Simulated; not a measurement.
Born–Oppenheimer molecular dynamics of a periodic cell of 24 atoms, Th (surface Th(100)). It starts from a relaxed structure.

These are results of an electronic-structure code, DFT PBE-D3(BJ), scalar-relativistic, plane waves, PAW, not measurements. Settings: cutoff 420 eV, k mesh 2x1x1, fermi-dirac smearing 0.1 eV, no spin polarisation.

| Quantity | Value |
| --- | --- |
| ensemble | NVT, Langevin thermostat |
| time step | 3 fs |
| steps asked | 80 |
| set temperature | 700 K |
| friction | 0.02 /fs |
| atoms held | 1 to 6 |
| seed | 404885 |

Frames 3 fs apart, positions in Å.

Velocities at 0 fs (Å/ps):

```
Th 0.00 0.00 0.00
Th 0.00 0.00 0.00
Th 0.00 0.00 0.00
Th 0.00 0.00 0.00
Th 0.00 0.00 0.00
Th 0.00 0.00 0.00
Th 1.22 0.52 4.88
Th -0.78 0.14 -0.18
Th -0.86 1.14 3.64
Th 1.10 0.24 -1.74
Th -1.18 -2.31 -1.01
Th 1.16 0.82 0.12
Th -0.54 -0.06 -0.07
Th 2.61 -0.96 -0.19
Th 2.25 -0.21 0.35
Th 0.56 3.11 -0.43
Th 1.40 1.15 -0.97
Th -1.19 -1.55 -1.06
Th 0.31 -1.66 1.93
Th -0.02 -2.24 1.88
Th 2.86 -0.98 0.84
Th -1.77 0.04 -3.13
Th -1.30 -1.69 -1.82
Th 1.10 0.25 -0.38
```

```xyz
24
Lattice="7.1842 0.0000 0.0000 0.0000 10.7763 0.0000 0.0000 0.0000 20.6200" Properties=species:S:1:pos:R:3 time_fs=0 energy_less_start_eV=0.000 T=700
Th 1.796 1.796 1.000
Th 5.388 1.796 1.000
Th 1.796 5.388 1.000
Th 5.388 5.388 1.000
Th 1.796 8.980 1.000
Th 5.388 8.980 1.000
Th 0.000 0.000 3.521
Th 3.592 0.000 3.521
Th 0.000 3.592 3.521
Th 3.592 3.592 3.521
Th 0.000 7.184 3.521
Th 3.592 7.184 3.521
Th 1.796 1.796 6.218
Th 5.388 1.796 6.218
Th 1.796 5.388 6.218
Th 5.388 5.388 6.218
Th 1.796 8.980 6.218
Th 5.388 8.980 6.218
Th 0.000 0.000 8.740
Th 3.592 0.000 8.740
Th 0.000 3.592 8.740
Th 3.592 3.592 8.740
Th 0.000 7.184 8.740
Th 3.592 7.184 8.740
24
Lattice="7.1842 0.0000 0.0000 0.0000 10.7763 0.0000 0.0000 0.0000 20.6200" Properties=species:S:1:pos:R:3 time_fs=3 energy_less_start_eV=0.002 T=612
Th 1.796 1.796 1.000
Th 5.388 1.796 1.000
Th 1.796 5.388 1.000
Th 5.388 5.388 1.000
Th 1.796 8.980 1.000
Th 5.388 8.980 1.000
Th 0.004 0.001 3.535
Th 3.589 0.001 3.522
Th -0.003 3.596 3.531
Th 3.595 3.594 3.516
Th -0.004 7.178 3.519
Th 3.595 7.186 3.522
Th 1.795 1.794 6.218
Th 5.395 1.794 6.218
Th 1.802 5.386 6.220
Th 5.390 5.397 6.216
Th 1.799 8.984 6.214
Th 5.385 8.976 6.214
Th 0.001 -0.004 8.745
Th 3.591 -0.006 8.745
Th 0.009 3.589 8.743
Th 3.588 3.593 8.730
Th -0.003 7.180 8.735
Th 3.596 7.185 8.738
24
Lattice="7.1842 0.0000 0.0000 0.0000 10.7763 0.0000 0.0000 0.0000 20.6200" Properties=species:S:1:pos:R:3 time_fs=6 energy_less_start_eV=0.009 T=669
Th 1.796 1.796 1.000
Th 5.388 1.796 1.000
Th 1.796 5.388 1.000
Th 5.388 5.388 1.000
Th 1.796 8.980 1.000
Th 5.388 8.980 1.000
Th 0.007 0.001 3.546
Th 3.585 0.003 3.522
Th -0.006 3.599 3.542
Th 3.598 3.596 3.510
Th -0.008 7.172 3.516
Th 3.599 7.189 3.524
Th 1.793 1.792 6.218
Th 5.402 1.794 6.216
Th 1.804 5.383 6.222
Th 5.393 5.406 6.216
Th 1.802 8.988 6.207
Th 5.381 8.973 6.210
Th 0.001 -0.008 8.750
Th 3.588 -0.011 8.749
Th 0.019 3.584 8.745
Th 3.584 3.594 8.721
Th -0.005 7.176 8.729
Th 3.601 7.185 8.735
24
Lattice="7.1842 0.0000 0.0000 0.0000 10.7763 0.0000 0.0000 0.0000 20.6200" Properties=species:S:1:pos:R:3 time_fs=9 energy_less_start_eV=0.023 T=739
Th 1.796 1.796 1.000
Th 5.388 1.796 1.000
Th 1.796 5.388 1.000
Th 5.388 5.388 1.000
Th 1.796 8.980 1.000
Th 5.388 8.980 1.000
Th 0.011 0.001 3.554
Th 3.580 0.004 3.520
Th -0.008 3.604 3.552
Th 3.601 3.601 3.503
Th -0.011 7.165 3.514
Th 3.603 7.191 3.524
Th 1.788 1.791 6.216
Th 5.410 1.794 6.214
Th 1.806 5.381 6.224
Th 5.395 5.417 6.216
Th 1.806 8.990 6.197
Th 5.378 8.970 6.205
Th 0.000 -0.013 8.755
Th 3.588 -0.018 8.753
Th 0.028 3.578 8.746
Th 3.579 3.595 8.713
Th -0.005 7.172 8.722
Th 3.605 7.186 8.732
24
Lattice="7.1842 0.0000 0.0000 0.0000 10.7763 0.0000 0.0000 0.0000 20.6200" Properties=species:S:1:pos:R:3 time_fs=12 energy_less_start_eV=0.042 T=650
Th 1.796 1.796 1.000
Th 5.388 1.796 1.000
Th 1.796 5.388 1.000
Th 5.388 5.388 1.000
Th 1.796 8.980 1.000
Th 5.388 8.980 1.000
Th 0.016 0.001 3.559
Th 3.578 0.004 3.518
Th -0.009 3.610 3.561
Th 3.605 3.607 3.497
Th -0.015 7.159 3.513
Th 3.607 7.194 3.525
Th 1.785 1.789 6.213
Th 5.418 1.793 6.214
Th 1.807 5.379 6.225
Th 5.397 5.428 6.215
Th 1.813 8.993 6.187
Th 5.374 8.967 6.201
Th 0.000 -0.019 8.762
Th 3.589 -0.025 8.758
Th 0.034 3.571 8.747
Th 3.575 3.597 8.706
Th -0.007 7.168 8.717
Th 3.608 7.186 8.730
24
Lattice="7.1842 0.0000 0.0000 0.0000 10.7763 0.0000 0.0000 0.0000 20.6200" Properties=species:S:1:pos:R:3 time_fs=15 energy_less_start_eV=0.065 T=634
Th 1.796 1.796 1.000
Th 5.388 1.796 1.000
Th 1.796 5.388 1.000
Th 5.388 5.388 1.000
Th 1.796 8.980 1.000
Th 5.388 8.980 1.000
Th 0.022 0.001 3.564
Th 3.575 0.002 3.518
Th -0.010 3.615 3.568
Th 3.610 3.611 3.491
Th -0.020 7.153 3.511
Th 3.611 7.196 3.525
Th 1.785 1.785 6.208
Th 5.422 1.793 6.213
Th 1.808 5.375 6.226
Th 5.400 5.438 6.213
Th 1.821 8.997 6.178
Th 5.370 8.965 6.196
Th -0.001 -0.024 8.770
Th 3.591 -0.033 8.761
Th 0.041 3.563 8.750
Th 3.571 3.597 8.701
Th -0.009 7.164 8.712
Th 3.611 7.186 8.729
24
Lattice="7.1842 0.0000 0.0000 0.0000 10.7763 0.0000 0.0000 0.0000 20.6200" Properties=species:S:1:pos:R:3 time_fs=18 energy_less_start_eV=0.090 T=586
Th 1.796 1.796 1.000
Th 5.388 1.796 1.000
Th 1.796 5.388 1.000
Th 5.388 5.388 1.000
Th 1.796 8.980 1.000
Th 5.388 8.980 1.000
Th 0.028 0.001 3.567
Th 3.574 -0.002 3.517
Th -0.010 3.619 3.575
Th 3.614 3.616 3.485
Th -0.026 7.150 3.508
Th 3.616 7.198 3.526
Th 1.788 1.781 6.204
Th 5.424 1.792 6.212
Th 1.807 5.373 6.229
Th 5.403 5.449 6.209
Th 1.829 9.003 6.169
Th 5.370 8.964 6.192
Th -0.004 -0.025 8.777
Th 3.592 -0.039 8.764
Th 0.047 3.554 8.754
Th 3.568 3.596 8.698
Th -0.010 7.160 8.707
Th 3.614 7.186 8.728
24
Lattice="7.1842 0.0000 0.0000 0.0000 10.7763 0.0000 0.0000 0.0000 20.6200" Properties=species:S:1:pos:R:3 time_fs=21 energy_less_start_eV=0.118 T=584
Th 1.796 1.796 1.000
Th 5.388 1.796 1.000
Th 1.796 5.388 1.000
Th 5.388 5.388 1.000
Th 1.796 8.980 1.000
Th 5.388 8.980 1.000
Th 0.034 0.001 3.570
Th 3.571 -0.005 3.517
Th -0.010 3.625 3.581
Th 3.618 3.621 3.480
Th -0.031 7.146 3.506
Th 3.624 7.203 3.529
Th 1.793 1.778 6.199
Th 5.422 1.789 6.212
Th 1.806 5.372 6.232
Th 5.408 5.459 6.203
Th 1.837 9.009 6.160
Th 5.371 8.964 6.190
Th -0.006 -0.023 8.783
Th 3.594 -0.045 8.765
Th 0.053 3.546 8.758
Th 3.565 3.596 8.696
Th -0.011 7.154 8.701
Th 3.617 7.187 8.727
24
Lattice="7.1842 0.0000 0.0000 0.0000 10.7763 0.0000 0.0000 0.0000 20.6200" Properties=species:S:1:pos:R:3 time_fs=24 energy_less_start_eV=0.151 T=610
Th 1.796 1.796 1.000
Th 5.388 1.796 1.000
Th 1.796 5.388 1.000
Th 5.388 5.388 1.000
Th 1.796 8.980 1.000
Th 5.388 8.980 1.000
Th 0.038 0.003 3.574
Th 3.568 -0.006 3.516
Th -0.011 3.630 3.586
Th 3.620 3.626 3.476
Th -0.036 7.140 3.504
Th 3.634 7.208 3.530
Th 1.797 1.775 6.198
Th 5.420 1.785 6.212
Th 1.804 5.371 6.235
Th 5.413 5.465 6.195
Th 1.843 9.016 6.152
Th 5.371 8.963 6.189
Th -0.009 -0.021 8.787
Th 3.598 -0.053 8.765
Th 0.061 3.542 8.762
Th 3.562 3.598 8.694
Th -0.012 7.148 8.696
Th 3.619 7.188 8.727
```

Of the whole run (240 fs, mean temperature of the second half 657 K): A run of 0.24 ps of so small a system gives no equilibrium averages. Limits of this set-up: coarse k mesh, thin slab, slab without dipole correction, a typed lattice constant that wasn't relaxed here.

Time of the run: 17 min on 4 threads of Intel(R) Xeon(R) Platinum 8259CL CPU @ 2.50GHz (Skylake/Cascade Lake), with other jobs on the host, peak memory 3.6 GiB.
